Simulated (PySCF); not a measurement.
Problem. What does the PBE0-D3(BJ)/def2-SVP structure of `C[Se]c1ccc(B(C)C)s1` look like in three dimensions?

Solution. 
```
atom  x, y, z in Å
C1    -4.303    0.312    0.156
Se2   -3.696   -0.777   -1.325
C3    -1.845   -0.683   -1.000
C4    -0.868   -1.300   -1.766
C5     0.429   -1.047   -1.278
C6     0.477   -0.246   -0.145
B7     1.693    0.238    0.669
C8     1.519    1.160    1.934
C9     3.139   -0.216    0.217
S10   -1.148    0.191    0.303
H11   -5.399    0.342    0.085
H12   -4.009   -0.141    1.113
H13   -3.902    1.331    0.075
H14   -1.091   -1.908   -2.644
H15    1.333   -1.445   -1.744
H16    2.016    0.694    2.804
H17    2.063    2.106    1.765
H18    0.485    1.406    2.217
H19    3.319    0.014   -0.846
H20    3.948    0.238    0.809
H21    3.232   -1.312    0.308
```

Orientation and origin are arbitrary. Atoms count from 1 in this order. The 3 C–C bonds span 1.386 Å (C3–C4, aromatic) to 1.409 Å (C4–C5, aromatic), a spread of 0.023 Å. The 10 heavy atoms lie in one plane (0.007 Å rms). The B–C distances run from 1.541 Å (C6–B7, drawn single) to 1.581 Å (B7–C9, drawn single), a spread of 0.040 Å. The 2 C–Se bonds span 1.882 Å (Se2–C3, drawn single) to 1.937 Å (C1–Se2, drawn single), a spread of 0.055 Å.

Bonds between heavy atoms (Å): C1–Se2 1.937, Se2–C3 1.882, C3–C4 1.386, C4–C5 1.409, C5–C6 1.388, C6–B7 1.541, B7–C8 1.575, B7–C9 1.581, C6–S10 1.742, C3–S10 1.716.

Level of theory: PBE0-D3(BJ)/def2-SVP geometry optimisation, gas phase (PySCF 2.14.0).

Point group: near Cs, missed by 0.22 Å at most; the miss may be what the optimiser left on a soft mode. PBE0-D3(BJ)/def2-SVP frequencies: not computed here. The numbers are those of one conformer (C1–Se2–C3–C4 180°).

Cost: the PBE0-D3(BJ)/def2-SVP geometry optimisation behind this (21 atoms in its input) took 2.6 min on one thread of Arm Neoverse V2, with a peak memory of 1.1 GiB. The host was shared with other jobs, which can slow a run.
